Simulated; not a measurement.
Consider the formal exchange of groups at the Se–B bond: `COB(C)[SeH]` + `CS[SiH3]` → `CS[SiH2][SeH]` + `CBOC`.

Isolated molecules relaxed with PBE0-D4/def2-TZVP; ΔE leaves out vibrations. CCSD(T)/CBS is the MP2 limit (def2-TZVPP, def2-QZVPP) plus CCSD(T) − MP2 in def2-TZVPP, frozen cores. Functionals use def2-TZVPP. For Se outer-core shells are correlated without core-valence functions, which leaves a few kJ/mol of doubt a bond. Scalar relativity is left out up to krypton. One conformer a species, not always the lowest.

`COB(C)[SeH]`:

Cartesian coordinates in Å:
```
C 1.230 0.131 -1.681
O -0.038 0.056 -1.064
B -0.205 -0.021 0.273
C -1.651 -0.101 0.865
Se 1.398 -0.030 1.430
H 1.829 -0.755 -1.451
H 1.771 1.023 -1.354
H 1.073 0.184 -2.758
H -2.403 -0.082 0.074
H -1.844 0.734 1.545
H -1.786 -1.016 1.449
H 0.626 -0.122 2.672
```

`CS[SiH3]`:

Cartesian coordinates in Å:
```
C -0.946 -1.192 0.081
S -0.318 0.019 1.281
Si 0.912 1.170 -0.013
H -1.514 -0.702 -0.710
H -1.608 -1.862 0.628
H -0.132 -1.775 -0.350
H 1.518 2.235 0.823
H 0.113 1.775 -1.113
H 1.977 0.332 -0.627
```

`CS[SiH2][SeH]`:

```xyz
10

C    -1.391    0.700    0.767
S    -1.171   -1.069    0.429
Si    0.828   -1.068   -0.269
Se    1.086    0.252   -2.122
H    -2.441    0.844    1.018
H    -0.776    1.016    1.610
H    -1.148    1.290   -0.116
H     1.784   -0.547    0.741
H     1.112   -2.487   -0.589
H     2.117    1.069   -1.470
```

`CBOC`:

```xyz
11

C     1.180    0.361   -1.465
B    -0.031   -0.001   -0.551
O     0.117    0.018    0.789
C    -0.939   -0.296    1.669
H     2.088    0.597   -0.908
H     1.395   -0.463   -2.155
H     0.928    1.215   -2.104
H    -1.110   -0.301   -1.004
H    -0.643   -1.141    2.294
H    -1.851   -0.552    1.122
H    -1.133    0.563    2.314
```

```
         level  ΔE (eV)
       PBE0-D4    -0.02
        B2PLYP    -0.01
        r2SCAN     0.02
          PBE0    -0.02
MP2/def2-TZVPP     0.05
MP2/def2-QZVPP     0.02
 MP2/CBS(def2)     0.00
CCSD/CBS(def2)     0.00
```

**Question.** What does CCSD(T)/CBS give? (Best estimate.)

**Answer.** Computed: +0.01 eV. The listed levels differ from it by -0.03, -0.02, 0.01, -0.03, 0.04, 0.01, -0.01, -0.01 eV.

Largest T1 diagnostic among the species: 0.012.

In def2-TZVPP, CCSD(T) changes the Hartree–Fock value by +0.09 eV (the triples alone add +0.01 eV) and MP2 changes it by +0.08 eV.

CCSD(T)/CBS has its own doubt, a few kJ/mol and more with outer-core shells, so smaller differences from it don't rank the levels.

Wall times of runs on species here (9 to 12 atoms): PBE0-D4/def2-TZVPP single point (4 runs), 1.2 to 4.2 s each; MP2/def2-QZVPP single point (4 runs), 6.5 to 39 s each; PBE0-D4/def2-TZVP relaxation (4 runs), 6.5 to 89 s each; PBE0-D4/def2-TZVP vibrational analysis (2 runs), 39 s to 2.5 min each; CCSD(T)/def2-TZVPP single point (4 runs), 16 s to 4.9 min each. They ran on 2 to 4 threads of Arm Neoverse V1 or Arm Neoverse V2 (where recorded). Some hosts were shared, and the program was a development build.
